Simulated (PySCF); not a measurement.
Geometry:
```tsv
atom	x (Å)	y (Å)	z (Å)
Zn1	1.414	0.002	1.005
C2	0.625	0.001	2.822
H3	-0.352	0.514	2.865
H4	1.280	0.521	3.542
H5	0.473	-1.017	3.221
C6	2.862	-0.011	-0.347
H7	3.186	1.005	-0.635
H8	2.572	-0.534	-1.275
H9	3.760	-0.526	0.033
S10	-0.310	1.753	-0.263
C11	0.515	2.042	-1.839
C12	-1.674	0.680	-0.773
C13	-1.280	-0.678	-1.329
S14	-0.349	-1.751	-0.210
C15	-1.572	-2.055	1.079
H16	-0.182	2.475	-2.571
H17	1.316	2.765	-1.637
H18	0.979	1.127	-2.232
H19	-2.286	1.220	-1.515
H20	-2.295	0.571	0.129
H21	-0.633	-0.569	-2.213
H22	-2.182	-1.218	-1.663
H23	-1.800	-1.144	1.650
H24	-1.117	-2.778	1.768
H25	-2.487	-2.492	0.653
```

PySCF calculation with shielding tensors at B3LYP/pcSseg-1 (pcSseg-2 on Zn) (GIAO) and geometry from PBE0-D3(BJ)/def2-SVP; rapidly exchanging positions averaged, a single conformation, non-relativistic, no solvent.

Chemical shifts δ = σref − σ; TMS for ¹³C (σref 179.24), ¹H (σref 31.38); ³³S (σref 485.41) against CS2, all at this level.

```json
{"atoms": "S10/S14", "nucleus": "³³S", "count": "2", "δ (ppm)": "-44"}
{"atoms": "C2/C6", "nucleus": "¹³C", "count": "2", "δ (ppm)": "-14.8"}
{"atoms": "C11/C15", "nucleus": "¹³C", "count": "2", "δ (ppm)": "18.6"}
{"atoms": "C12/C13", "nucleus": "¹³C", "count": "2", "δ (ppm)": "?"}
{"atoms": "H19/H20/H21/H22", "nucleus": "¹H", "count": "4", "δ (ppm)": "?"}
{"atoms": "H16/H17/H18/H23/H24/H25", "nucleus": "¹H", "count": "6", "δ (ppm)": "1.86"}
{"atoms": "H3/H4/H5/H7/H8/H9", "nucleus": "¹H", "count": "6", "δ (ppm)": "-0.80"}
```

Q: Fill in the missing shifts.

A: 
- C12/C13: 36.0 ppm, carbon bonded to C, S, 2 H
- H19/H20/H21/H22: 2.45 ppm, hydrogen on a carbon bonded to C, S

Shifts are as computed, not scaled to solution data. Of 1328 compounds with measured shifts, 309 miss one by over three times the rms of a fit or turn the order of signals round; such compounds aren't used in these exercises. Signals without a measured value on file couldn't be tested in this way.

Cost: the B3LYP/pcSseg-1 Zn:pcSseg-2 NMR shielding run behind this (25 atoms in its input) took 49 s of wall time on 2 threads of Intel Xeon at 2.6 GHz, with a peak memory of 2.4 GiB. The host was shared with other jobs.
